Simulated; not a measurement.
Correlation energies from several functionals, in hartree. Species: C3+ [He] 2s1; Yb [Xe] 4f14 6s2. Method: non-relativistic Kohn-Sham, exchange-only B88, spin-polarised, spherical densities, point nucleus; computed with a radial shooting solver on a logarithmic mesh with Libxc functionals. Every spin shell is full or empty, so the densities are truly spherical. Functionals are evaluated on that one density, not self-consistently.

functional,C3+,Yb
PW92,-0.20311,-7.1073
VWN5,-0.20410,-7.1369
Wigner,-0.11265,-3.7641
PBEsol,-0.072659,-4.6328
P86,-0.061332,-4.6508
PW91,-0.067556,-4.4324
OP (B88),-0.075874,-3.6456
revTPSS,-0.057134,-4.1653
B95,-0.073093,-5.1130
Tao-Mo,-0.039186,-4.0257

Of two timed runs behind this, the shorter needed 0.06 s of wall time and the longer 0.29 s, on one thread (processor not recorded).
